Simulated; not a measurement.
Consider the formal exchange of groups at a Ge–C bond: `[GeH3][CH]1C=N1` + `F[SiH2][AlH2]` → `F[SiH]([AlH2])[GeH3]` + `C1=NC1`.

Program: an electronic-structure code. Geometries: PBE0-D4/def2-TZVP. ΔE: electronic, gas phase. CCSD(T)/CBS is the MP2 limit (def2-TZVPP, def2-QZVPP) plus CCSD(T) − MP2 in def2-TZVPP, frozen cores. DFT in def2-TZVPP. B3LYP here is the variant with VWN-RPA as its local correlation; programs differ in this. HSE06 is defined as in plane-wave codes. For Ge outer-core shells are correlated without core-valence functions, which leaves a few kJ/mol of doubt a bond. Scalar relativity is left out up to krypton.

`[GeH3][CH]1C=N1`:

Cartesian coordinates in Å:
```
Ge 0.036 -1.150 -0.646
C 0.403 0.643 0.029
C -0.476 1.347 0.940
N 0.483 0.859 1.562
H 1.305 -2.017 -0.579
H -1.070 -1.782 0.214
H -0.430 -1.072 -2.111
H 1.117 1.238 -0.540
H -1.366 1.933 1.132
```

`F[SiH2][AlH2]`:

Cartesian coordinates in Å:
```
F 0.577 1.815 -1.120
Si -0.169 1.023 0.071
Al 0.220 -1.410 -0.079
H 0.329 1.597 1.355
H -1.618 1.369 -0.016
H 1.101 -2.049 -1.234
H -0.440 -2.345 1.023
```

`F[SiH]([AlH2])[GeH3]`:

```xyz
10

F    -0.792   -2.065    0.734
Si   -0.623   -0.463    0.577
Al   -1.713    0.382   -1.461
Ge    1.711    0.055    0.641
H    -1.218    0.152    1.803
H    -2.375   -0.588   -2.527
H    -1.695    1.952   -1.707
H     2.439   -0.498   -0.598
H     1.874    1.586    0.640
H     2.392   -0.513    1.898
```

`C1=NC1`:

Z-matrix (Å, degrees):
```
C
N 1 1.527
C 1 1.442 2 49.5
H 1 1.086 2 116.4 3 -108.9
H 1 1.086 2 116.4 3 108.8
H 3 1.082 1 152.1 2 -180.0
```

Question: Is it downhill or uphill in electronic energy at CCSD(T)/CBS, and by how much? (An estimate is asked.)

Answer: The calculation gave: Downhill: ΔE = -37.9 kJ/mol.

Question: What do these levels give: BLYP-D4, B97M-V, B3LYP-D4, PBE-QIDH, BLYP, r2SCAN, HSE06, CAM-B3LYP, CCSD/def2-SVP, HF/def2-QZVPP, SCS-MP2/def2-QZVPP, HF/CBS(def2)? (Best estimate.)

Answer: Computed: BLYP-D4 -43.1, B97M-V -45.6, B3LYP-D4 -43.3, PBE-QIDH -41.3, BLYP -42.9, r2SCAN -45.9, HSE06 -48.6, CAM-B3LYP -39.0, CCSD/def2-SVP -36.3, HF/def2-QZVPP -34.0, SCS-MP2/def2-QZVPP -29.8, HF/CBS(def2) -34.0 kJ/mol.

Largest T1 diagnostic among the species: 0.012.

Leaving LDA and LC-ωPBE aside and taking each functional with its dispersion term where it has one, the values, not all of them listed here, spread over 12.4 kJ/mol, from PBE-D4 to B2PLYP.

Wall-clock times of runs on species here (6 to 10 atoms): BLYP-D4/def2-TZVPP single point (4 runs), 0.9 to 2.8 s each; LC-wPBE/def2-TZVPP single point (4 runs), 1.1 to 3.6 s each; CCSD(T)/def2-SVP single point (4 runs), 0.65 to 8 s each; B97M-V/def2-TZVPP single point (4 runs), 3.7 to 14 s each; PBE0-D4/def2-TZVP relaxation (4 runs), 7 to 54 s each; PBE0-D4/def2-TZVP vibrational analysis (4 runs), 30 s to 3 min each. They ran on 2 to 4 threads of Arm Neoverse V1 or Intel Xeon Platinum 8488C. The hosts were shared, and the program was a development build.
